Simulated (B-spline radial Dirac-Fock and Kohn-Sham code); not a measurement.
## At¹⁵⁺: scattering cross sections and density moments

System: astatine as At¹⁵⁺, configuration [Xe] 4f14 5d2.

The run's input, task.json:

```json
{"items": [{
  "Z": 85,
  "q": 15,
  "cfg": [[1, 0, 2], [2, 0, 2], [2, 1, 6], [3, 0, 2], [3, 1, 6], [3, 2, 10], [4, 0, 2], [4, 1, 6], [4, 2, 10], [4, 3, 14], [5, 0, 2], [5, 1, 6], [5, 2, 2]],
  "A": 210,
  "rrms": 5.5391,
  "do": ["scatter"],
  "s": [0.0, 0.05, 0.1, 0.15, 0.2, 0.25, 0.3, 0.35, 0.4, 0.45, 0.5, 0.6, 0.7, 0.8, 0.9, 1.0, 1.1, 1.2, 1.4, 1.6, 1.8, 2.0, 2.5, 3.0, 3.5, 4.0, 5.0, 6.0],
  "pz": [0, 0.1, 0.2, 0.3, 0.4, 0.5, 0.6, 0.8, 1.0, 1.2, 1.4, 1.6, 1.8, 2.0, 2.5, 3.0, 4.0, 5.0, 7.0, 10.0, 15.0, 20.0, 30.0, 40.0, 60.0, 100.0],
  "hv_scatter": [1000, 2000, 8047.8, 10000, 17479.3, 20000, 200000, 1000000]
}]}
```

Run with: `python xray_run.py task.json out`

The computed values come from a radial atomic solver: relativistic Hartree-Fock (Dirac-Fock) wave functions, averaged over the configuration.

| Quantity | Value |
| --- | --- |
| Sum of ⟨r⟩ | 24.63 bohr |
| Sum of ⟨r²⟩ | 14.53 bohr² |
| Sum of ⟨1/r⟩ | 674.43 per bohr |
| Langevin diamagnetic susceptibility | -11.5 × 10⁻⁶ cm³/mol |
| Lamb shielding (α²/3)Σ⟨1/r⟩ | 11970 ppm |

Coherent scattering is the Thomson cross section weighted by f₀², without anomalous dispersion; incoherent scattering is Klein-Nishina weighted by S. The Lamb formula is the non-relativistic shielding expression. Electron correlation is left out. A dash stands where the photon energy is too low for the impulse approximation behind that column.

```
hν (keV)  coherent (b)  incoherent (b)  incoherent per electron (b)
       1          3228               –                            –
       2          3135               –                            –
  8.0478          2050           6.895                       0.0985
      10          1742           8.826                        0.126
 17.4793         998.2           14.57                        0.208
      20         849.1           16.06                        0.229
     200         23.50           25.82                        0.369
    1000         1.134           14.59                        0.208
```

Incoherent scattering overtakes coherent scattering between 20 and 200 keV.
